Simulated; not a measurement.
CoI2(py)2 (C₁₀H₁₀CoI₂N₂) was relaxed with r2SCAN-D4 (def2-SVP) in these states: charge -1 singlet, neutral quartet. The geometries follow in no particular order.

In the def2 sets I takes a core potential; there is no spin–orbit coupling.

A:

Cartesian coordinates in Å:
```
Co -1.718 -0.649 -0.334
I -2.527 -0.728 -2.755
I -3.135 -1.404 1.652
N -1.139 1.274 -0.021
C -0.378 1.880 -0.953
C 0.042 3.201 -0.826
C -0.344 3.926 0.306
C -1.137 3.297 1.268
C -1.514 1.970 1.069
H -0.124 1.278 -1.832
H 0.657 3.652 -1.609
H -0.034 4.967 0.433
H -1.470 3.824 2.166
H -2.139 1.427 1.788
N 0.016 -1.699 -0.196
C 0.623 -1.793 1.004
C 1.802 -2.510 1.186
C 2.375 -3.158 0.088
C 1.741 -3.064 -1.153
C 0.564 -2.325 -1.256
H 0.120 -1.289 1.837
H 2.256 -2.562 2.179
H 3.298 -3.733 0.200
H 2.144 -3.561 -2.039
H 0.021 -2.220 -2.202
```

B:

Cartesian coordinates in Å:
```
Co -0.1499 0.1608 0.0768
I -1.8819 -0.3150 -1.8352
I 1.3811 0.8513 2.0917
N 0.7419 1.3555 -1.0398
C 1.2752 0.9143 -2.2095
C 1.9963 1.7347 -3.0700
C 2.1735 3.0881 -2.7535
C 1.6045 3.5515 -1.5626
C 0.9113 2.6698 -0.7381
H 1.0927 -0.1364 -2.4420
H 2.4072 1.3063 -3.9887
H 2.7315 3.7577 -3.4150
H 1.6957 4.5983 -1.2583
H 0.4810 2.9958 0.2102
N -0.8908 -1.1949 1.1167
C -0.0942 -2.1822 1.6048
C -0.5829 -3.2526 2.3457
C -1.9509 -3.3274 2.6389
C -2.7701 -2.2998 2.1595
C -2.2165 -1.2677 1.4072
H 0.9700 -2.0782 1.3858
H 0.1170 -4.0171 2.6951
H -2.3618 -4.1553 3.2246
H -3.8455 -2.2898 2.3592
H -2.8345 -0.4677 0.9963
```

Task: Judge from the bond lengths which geometry belongs to which state (an estimate).

Result: A is the neutral quartet (Co1–N15 2.033 Å, Co1–N4 2.033 Å, Co1–I2 2.554 Å); B is the charge -1 singlet (Co1–N15 1.862 Å, Co1–N4 1.863 Å, Co1–I2 2.623 Å).

A triplet lies near this restricted singlet, and broken spin symmetry wasn't tried. At r2SCAN-D4/def2-SVP the highest occupied level of the relaxed charge -1 singlet lies above zero (up to 0.65 eV). The electron is either unbound and held by the finite basis, or the level is raised by self-interaction error. At PBE0-D4/def2-TZVP a triplet lies 1.29 eV below the charge -1 singlet.

Cost: of two timed runs behind this (r2SCAN-D4/def2-SVP relaxation; inputs of 25 atoms), the shorter took 2.1 min of wall time and the longer 2.5 min, on one NVIDIA H100 GPU, with 2 threads of AMD EPYC 7R13. Launch command: `dft run in.yaml --threads 2 --pin off --events-out ev --progress --plain --max-ram 32768MiB --backend cuda --devices 0, --max-vram 18GiB`. The hosts and some GPUs were shared, so the times are rough. The program was a development build.
